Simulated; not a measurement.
Results of a calculation; reference values are marked as such.
A nucleus of charge 98.2 with 96 electrons, 96 electrons, occupied as [Rn] 5f10. Code: a radial shooting solver on a logarithmic mesh with Libxc functionals. Model: scalar-relativistic Kohn-Sham, BLYP, spin-polarised, spherical densities, finite nucleus; open shells are filled with parallel spins first (spin-orbit coupling, left out, can overturn this in heavy ions); Fermi nuclear charge, rms radius 5.84 fm (estimated from 0.836 A^(1/3) + 0.57 fm).

Normalised radial functions P(r) = r R(r), r in bohr:

r	6s up	6p up	5f up
0.001911	0.1175	0.0078	0.0000
0.002967	0.1377	0.0154	0.0000
0.004607	0.1452	0.0297	0.0000
0.007153	0.1234	0.0552	0.0001
0.01111	0.0523	0.0956	0.0003
0.01725	-0.0726	0.1460	0.0014
0.02678	-0.1961	0.1743	0.0061
0.04158	-0.1730	0.1102	0.0246
0.06456	0.0951	-0.0881	0.0844
0.1002	0.2987	-0.2384	0.2305
0.1556	-0.0807	0.0073	0.4471
0.2417	-0.3966	0.3323	0.4934
0.3752	0.3240	-0.1025	0.0334
0.5826	0.4072	-0.4662	-0.7134
0.9047	-0.7722	0.3306	-1.0015
1.405	-0.9636	0.9275	-0.7124
2.181	-0.3305	0.5805	-0.3239
3.387	-0.0345	0.1383	-0.0940
5.258	-0.0007	0.0096	-0.0132

6s up: eigenvalue -74.330 eV, 5 radial nodes at r = 0.0136, 0.0569, 0.147, 0.321, 0.686 bohr, <r> = 1.29 bohr, 90 % of the charge inside 1.84 bohr. 6p up: eigenvalue -41.562 eV, 4 radial nodes at r = 0.0545, 0.154, 0.352, 0.785 bohr, <r> = 1.63 bohr, 90 % of the charge inside 2.35 bohr. 5f up: eigenvalue -22.050 eV, 1 radial node at r = 0.383 bohr, <r> = 1.15 bohr, 90 % of the charge inside 1.85 bohr.

Run time: the calculation behind this needed 0.45 s of wall time on one thread (processor not recorded).
